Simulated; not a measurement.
Coupled-cluster diagnostics for Ga(PMe3)H3 (C3H12GaP).

Geometry of the singlet (PBE-D4/def2-SVP):

Cartesian coordinates in Å:
```
C 0.653 -1.637 -0.539
C 1.283 0.621 1.168
C -1.417 -0.436 1.099
Ga -0.548 1.528 -1.819
P 0.001 -0.006 0.008
H 0.889 -2.297 0.320
H 1.568 -1.472 -1.142
H -0.101 -2.126 -1.187
H 2.210 0.832 0.599
H 0.930 1.573 1.612
H 1.501 -0.107 1.976
H -1.825 0.495 1.540
H -2.212 -0.902 0.485
H -1.118 -1.131 1.910
H -1.747 0.717 -2.482
H 0.850 1.526 -2.582
H -0.918 2.822 -0.967
```

Correlated methods freeze 17 core orbitals; core or outer-core shells of Ga are correlated, in sets that lack core-valence functions.

Question: Estimate the CCSD(T) correlation energy, the shares of MP2 and (T), T1 and the reference's ⟨S²⟩ for: charge 0, singlet, own geometry in def2-SVP; and the rough time on 4 threads of Arm Neoverse V1 on a shared host.

Answer: 
```
                          state     basis  correlation (eV)  MP2 share (%)  (T) share (%)     T1  ⟨S²⟩ (pure)  wall time
charge 0, singlet, own geometry  def2-SVP           -24.350           89.4            3.0  0.010  0.00 (0.00)       36 s
```
Customary marks for T1 are 0.02 (closed shells), 0.045 (open shells) and about 0.05 (3d metals). T1 stays under 0.02 throughout.
